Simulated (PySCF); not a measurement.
PySCF input file for In(H)2(Me)(PH3) (CH8InP), SMILES P.[CH3][InH2] (of its parts, which are bonded in the computed structure), neutral, multiplicity 1, C-PCM-B3LYP/def2-SVP. Geometry optimised at B3LYP-D3(BJ)/def2-SVP. The structure was generated by enumeration; whether it is a known compound was not checked. The def2 effective core potentials stand for the cores of In; spin–orbit coupling is left out.

```python
import numpy as np
from pyscf import gto, scf, dft
from pyscf.solvent import pcm

mol = gto.M(
    atom='''
    In   -0.47930601   -0.12922213    0.51041451
    H     0.17457795   -1.50631560    1.36900695
    H    -1.98559843   -0.31232330   -0.36071384
    C     0.28397210    1.88324769    0.94537738
    H    -0.22082000    2.27926222    1.84089603
    H     0.08438796    2.57062871    0.10949210
    H     1.36585543    1.86090564    1.14528139
    P     1.17409557   -0.53299597   -1.83670914
    H     2.58953331   -0.49142150   -1.71617295
    H     1.06649008    0.36426255   -2.93351668
    H     1.09630234   -1.73766132   -2.58621125
    ''',
    basis='def2-SVP',
    ecp={'In': 'def2-svp'},
    charge=0,
    spin=0,
    max_memory=1600,
    verbose=3,
)
mf = dft.RKS(mol, xc='b3lyp').density_fit(auxbasis='def2-universal-jkfit')
mf.grids.level = 3
mf.conv_tol = 1e-9
mf.max_cycle = 100
mf.kernel()
res = {}
for name, eps in {'water': 78.355, 'methanol': 32.613, 'chlorobenzene': 5.6968}.items():
    s = mf.PCM()
    s.with_solvent.method, s.with_solvent.eps, s.with_solvent.lebedev_order = 'C-PCM', eps, 29
    s.kernel(mf.make_rdm1())
    res[name] = (s.e_tot, eps, s.dip_moment(), s.mo_energy, s.converged)
    print(f'{name}: electrostatic solvation free energy {(s.e_tot - mf.e_tot) * 627.509474:.3f} kcal/mol')
```

Program output:

```
converged SCF energy = -574.310966332547

WARN: PCM is an experimental feature. It is still in testing.
Features and APIs may be changed in the future.

converged SCF energy = -574.31960419735
Dipole moment(X, Y, Z, Debye):  2.88326,  0.16910, -3.48818
water: electrostatic solvation free energy -5.420 kcal/mol

WARN: PCM is an experimental feature. It is still in testing.
Features and APIs may be changed in the future.

converged SCF energy = -574.319417018032
Dipole moment(X, Y, Z, Debye):  2.86594,  0.16296, -3.47079
methanol: electrostatic solvation free energy -5.303 kcal/mol

WARN: PCM is an experimental feature. It is still in testing.
Features and APIs may be changed in the future.

converged SCF energy = -574.317953058285
Dipole moment(X, Y, Z, Debye):  2.73397,  0.11797, -3.33701
chlorobenzene: electrostatic solvation free energy -4.384 kcal/mol
```

Self-consistency was reached.
